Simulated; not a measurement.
Intended: C3H7O3 (SMILES COC(=O)[OH+]C), charge +1, singlet, at a GFN2-xTB geometry, MP2/STO-3G.

The program was given this input:
Input:
```yaml
crystal:
  periodic: [false, false, false]
  atoms:
    - {symbol: C, position_ang: [2.43694489, 0.24599991, -0.30426020]}
    - {symbol: O, position_ang: [1.06787947, -0.08317539, -0.64892013]}
    - {symbol: C, position_ang: [0.16072946, 0.05039659, 0.22502077]}
    - {symbol: O, position_ang: [0.02269955, 0.43192784, 1.31309479]}
    - {symbol: O, position_ang: [-1.12461938, -0.52962628, -0.47798922]}
    - {symbol: C, position_ang: [-2.39987934, -0.12212054, 0.07904401]}
    - {symbol: H, position_ang: [2.48704734, 0.74439182, 0.66264644]}
    - {symbol: H, position_ang: [3.00498991, -0.68377977, -0.28605786]}
    - {symbol: H, position_ang: [2.81161543, 0.89415888, -1.09506298]}
    - {symbol: H, position_ang: [-1.09425565, -0.43677101, -1.45286690]}
    - {symbol: H, position_ang: [-2.29199082, -0.10407468, 1.16376236]}
    - {symbol: H, position_ang: [-2.69757343, 0.86286503, -0.27868014]}
    - {symbol: H, position_ang: [-3.13428009, -0.87545531, -0.20205209]}
basis:
  gaussian:
    orbitals: STO-3G
total_charge: 1
magnetization: {spin_polarized: false}
correlation: {method: mp2}
scf:
  occupations: {method: fixed}
```

What the program printed (banner, timings and long lists left out):

```
Error: invalid value for `basis.gaussian`: such a run doesn't read scf.occupations; remove what it names
```

Q: Diagnose this run.

A: A plane-wave key was typed in a Gaussian-basis run. The program stops before any SCF cycle: `Error: invalid value for 'basis.gaussian': such a run doesn't read scf.occupations; remove what it names`. Mend: drop it.
```diff
 correlation: {method: mp2}
-scf:
-  occupations: {method: fixed}
```
The mended run converges to -337.92073 Eh.
